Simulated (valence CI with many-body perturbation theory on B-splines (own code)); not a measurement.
Rf⁹⁸⁺: key properties

Calculated by configuration interaction combined with many-body perturbation theory (CI+MBPT): four valence electrons over a frozen Dirac-Fock core [He], radial functions for each j: 9 s, 9 p, 8 d, 6 f, 3 g, 1 h, with the one-electron correlation potential Σ1, the two-electron term Σ2, the three-electron term Σ3, Breit, model QED; selected CI, second order for the rest, scaled by the run's own slope (own B-spline code, finite nucleus).

The last digits are not significant, and no measured levels were compared; by estimate large intervals hold to a few tenths of a per cent, small ones and those within an open d or f shell to about a per cent.

Levels are named by their leading jj configuration (3d3/2^4 stands for four electrons in 3d with j = 3/2), which in mixed levels can hold well under half, so a name can repeat and another be missing.

Rates and lifetimes use the calculated energies. Strong lines usually hold to 10 to 20 %, long lifetimes can be off by a factor of two.

Task: What is the ground level?

Result: (2s^2 2p1/2^2) J=0, composition 67 % 2s²2p² ³P + 33 % 2s²2p² ¹S.

Task: What are the static dipole polarisabilities of the lowest levels?

Result: (2s^2 2p1/2^2) J=0 7.90e-06 bohr³, of which the core gives 3.60e-08.

Task: Where does the other parity begin?

Result: At (2s 2p1/2^2 2p3/2) J=2, 8003 eV.

Task: What is the ionisation energy?

Result: 42658 eV; NIST lists 42700 ± 500 eV (theoretical).

Task: How well does LS coupling describe the low levels?

Result: Among the lowest 20 levels the leading LS term, summed over configurations, holds 69 % on average. For single configurations the figures are 69 % in LS and 100 % in jj coupling. Terms mix most in the J = 1 level at 8149 eV, where the leading one holds 32 %.

Cost: the calculation behind this took 19 s on one thread of Arm Neoverse V1. The host was shared with other jobs.
